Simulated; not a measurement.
Reaction (ligand exchange at a Ge–Se bond): `C[Se][GeH2][OH]` + NH₃ → `[NH2][GeH2][OH]` + `C[SeH]`

Calculated with an electronic-structure code (gas phase, PBE0-D4/def2-TZVP geometries, no zero-point term in ΔE). CBS: MP2 limit from def2 TZ/QZ plus the TZ coupled-cluster correction, frozen cores. This one scheme is used for every species. Functionals use def2-TZVPP. B3LYP here is the variant with VWN-RPA as its local correlation; programs differ in this. For Ge, Se outer-core shells are correlated without core-valence functions, which leaves a few kJ/mol of doubt a bond. Scalar relativity is left out up to krypton. Each species was taken in one conformer, which may not be the lowest.

`C[Se][GeH2][OH]`:

Z-matrix (Å, degrees):
```
C
Se 1 1.958
H 1 1.088 2 110.2
H 1 1.088 2 110.1 3 -122.3
H 1 1.089 2 106.4 3 118.9
Ge 2 2.339 1 96.2 3 67.2
O 6 1.783 2 110.2 1 62.0
H 6 1.539 2 106.8 1 -177.0
H 6 1.534 2 112.1 1 -52.0
H 7 0.961 6 111.8 2 53.9
```

NH₃:

Z-matrix (Å, degrees):
```
N
H 1 1.013
H 1 1.013 2 107.1
H 1 1.013 2 107.1 3 -114.5
```

`[NH2][GeH2][OH]`:

```xyz
8

N    -1.265   -0.321   -0.506
Ge    0.224    0.241    0.375
O     1.481    0.348   -0.881
H    -1.314   -1.300   -0.744
H    -2.145   -0.011   -0.124
H     0.766   -0.724    1.458
H    -0.099    1.627    0.958
H     2.353    0.141   -0.538
```

`C[SeH]`:

Z-matrix (Å, degrees):
```
C
Se 1 1.949
H 1 1.088 2 110.6
H 1 1.087 2 110.6 3 -123.3
H 1 1.089 2 106.0 3 118.4
H 2 1.468 1 95.4 3 61.7
```

(1) Is it downhill or uphill in electronic energy at CCSD(T)/CBS, and by how much? (Estimate.)

(2) What do these levels give: PBE-D4, r2SCAN-D4, PBE0-D4, B3LYP-D4, B2PLYP, PBE, PBE0, SCS-MP2/def2-TZVPP, SCS-MP2/def2-QZVPP, HF/CBS(def2), MP2/CBS(def2), CCSD/CBS(def2)? (Estimate.)

Largest T1 diagnostic among the species: 0.011.

Answers

(1) The program gave: Uphill: ΔE = +60.0 kJ/mol.

(2) The program gave: PBE-D4 68.2, r2SCAN-D4 63.6, PBE0-D4 65.8, B3LYP-D4 63.1, B2PLYP 57.4, PBE 64.2, PBE0 62.1, SCS-MP2/def2-TZVPP 55.8, SCS-MP2/def2-QZVPP 56.6, HF/CBS(def2) 45.9, MP2/CBS(def2) 64.2, CCSD/CBS(def2) 57.5 kJ/mol.

The D4 term adds +6.5 kJ/mol with B3LYP and +3.8 kJ/mol with PBE0; it sums over pairs of atoms, weighted by their polarisabilities, and B3LYP, whose exchange is more repulsive, gets the larger term. In def2-TZVPP, CCSD(T) changes the Hartree–Fock value by +9.5 kJ/mol (the triples alone add +2.5 kJ/mol) and MP2 changes it by +13.6 kJ/mol.

Wall times of runs on species here (4 to 10 atoms): PBE-D4/def2-TZVPP single point (4 runs), 1.1 to 2.5 s each on 2 to 4 threads; B3LYP-D4/def2-TZVPP single point (4 runs), 0.83 to 5.5 s each on 2 to 4 threads; r2SCAN-D4/def2-TZVPP single point (4 runs), 1.4 to 5.5 s each on 2 to 4 threads; PBE0-D4/def2-TZVP relaxation (4 runs), 2.4 s to 3.8 min each on 2 to 4 threads; MP2/def2-QZVPP single point (3 runs), 9.5 to 23 s each on 2 to 4 threads; PBE0-D4/def2-TZVP vibrational analysis (3 runs), 7.5 to 89 s each on 2 threads. They ran on various AMD EPYC and Arm Neoverse processors (where recorded). Some hosts were shared, and the program was a development build.
